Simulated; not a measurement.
Values are calculated unless marked as measured or tabulated.
Question: Coulomb parameter of the 4d shell of the palladium ion Pd3+ in the model configuration [Kr] 4d6 5s1, as a second difference U = [E(n + 0.25) + E(n - 0.25) - 2 E(n)] / (0.25)^2 with all orbitals relaxed. "Bare": the charge of the atom changes with n. "Screened": the 5s shell takes up the change at fixed total charge, which measures U(4d,4d) + U(5s,5s) - 2 U(4d,5s). Level of theory: scalar-relativistic Kohn-Sham, r2SCAN, spin-unpolarised, spherical densities, finite nucleus; meta-GGA in the generalised Kohn-Sham scheme; Fermi nuclear charge, rms radius 4.5318 fm (a radial shooting solver on a logarithmic mesh with Libxc functionals). Estimate both.

Answer: U(bare) = 15.314 eV, U(screened by 5s) = 1.875 eV, against the Slater integral F0(4d,4d) = 19.406 eV with frozen orbitals.

Timing: 5 timed runs behind this took 0.14 to 0.16 s of wall time each (median 0.15 s), on one thread (processor not recorded).
